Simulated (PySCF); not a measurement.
## Two-component Hartree-Fock for Fm⁹⁶⁺ (fermium, charge +96)

Start: [He] 2s2. Calculated with PySCF 2.14 in an even-tempered Gaussian basis (16 s from 110 bohr⁻², ratio 2.4; 14 p from 140 bohr⁻², ratio 2.4; 5 d from 430 bohr⁻², ratio 2.6; 4 f from 650 bohr⁻², ratio 2.6): generalised Hartree-Fock with the X2C-1e Hamiltonian and a Gaussian nucleus; one run each with spin-orbit coupling (SO) switched off, then screened by Boettger's factors.

```
spinor shell  electrons  ε, spin-free (eV)  ε, screened SO (eV)  weight of nominal j (screened SO)  rms radius, screened SO (bohr)
       1s1/2          2          -157239.2            -157239.2                              1.000                          0.0133
       2s1/2          2           -40034.6             -40034.6                              1.000                          0.0524
```

```tsv
quantity	spin-free	screened SO
E (hartree)	-14716.83662	-14716.83662
M_J	0	0
⟨J²⟩	0.000	0.000
⟨L²⟩	0.000	0.000
⟨S²⟩	0.000	0.000
```

Breit and QED terms are absent; they matter most for the inner s and p1/2 levels.

Densities and radii are taken from the X2C orbitals without a picture-change correction, which distorts them close to the nucleus.

Without spin-orbit coupling the j labels of p, d and f shells carry no meaning; the spin-free column gives the mean over the occupied spinors of each nl shell.
